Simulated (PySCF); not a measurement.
Spin-rotation constants: 4,5-dimethylisothiazole, C5H7NS

Cartesian coordinates in Å; atom numbers follow the order of the lines, from 1:
```xyz
14

C    -0.6492   -1.5417   -0.1162
C    -0.5918   -0.0519   -0.1962
C    -1.6628    0.7715   -0.6096
N    -1.4436    2.0574   -0.6217
S     0.0777    2.3891   -0.1353
C     0.4936    0.7288    0.1154
C     1.8400    0.3238    0.5929
H    -0.4578   -1.8791    0.9021
H    -1.6318   -1.8930   -0.4199
H     0.0980   -1.9906   -0.7700
H    -2.6330    0.4135   -0.9098
H     2.6088    0.6618   -0.1015
H     2.0509    0.7680    1.5653
H     1.9002   -0.7581    0.6822
```

Method: GIAO KT3/pcSseg-1 magnetisability, rotational g tensor and spin-rotation constants, non-relativistic, gas phase in PySCF. Geometry: GFN2-xTB.

Question: Give the nuclear spin-rotation constants along the inertial axes (H = +C I·J) beside the isotropic shieldings.

Answer: Rotational constants 3.3060, 2.4249, 1.4236 GHz. A star marks the isotopologue with that one atom substituted, in its own axes.
| atom | isotope | Caa (kHz) | Cbb (kHz) | Ccc (kHz) | mean (kHz) | σ (ppm) |
| --- | --- | --- | --- | --- | --- | --- |
| N4 | 14N | 0.658 | 0.610 | 0.058 | 0.442 | -45.1 |
| H8 | 1H | -0.248 | -0.203 | -0.027 | -0.160 | 29.4 |
| H9 | 1H | -0.297 | 0.057 | -0.155 | -0.132 | 29.3 |
| H10 | 1H | -0.249 | -0.204 | -0.026 | -0.160 | 29.4 |
| H11 | 1H | -0.292 | 0.263 | -0.140 | -0.056 | 23.8 |
| H12 | 1H | -0.319 | -0.148 | -0.024 | -0.164 | 29.1 |
| H13 | 1H | -0.320 | -0.148 | -0.024 | -0.164 | 29.1 |
| H14 | 1H | 0.123 | -0.250 | -0.157 | -0.095 | 29.2 |
| C1 | 13C* | 0.435 | 0.362 | 0.184 | 0.327 | 171.5 |
| C2 | 13C* | 1.391 | 0.828 | 0.230 | 0.816 | 60.7 |
| C3 | 13C* | 1.138 | 1.120 | 0.320 | 0.859 | 36.2 |
| S5 | 33S* | 1.595 | 0.978 | 0.553 | 1.042 | 139.2 |
| C6 | 13C* | 1.334 | 1.165 | 0.257 | 0.918 | 29.8 |
| C7 | 13C* | 0.495 | 0.337 | 0.180 | 0.337 | 170.5 |

For the geometry as given, no vibrational averaging.

Question: How do the rotational constants and the g tensor change when H8, H9, H10, H11, H12, H13, H14 are replaced by deuterium?

Answer: Constants 2.7450, 2.1241, 1.2341 GHz; g -0.0360, -0.0324, 0.0087, against -0.0432, -0.0366, 0.0104 before.

The PySCF run behind this (14 atoms in its input) took 26 s on one thread of Arm Neoverse V2, with a peak memory of 0.53 GiB. The host was shared, so the time is rough.
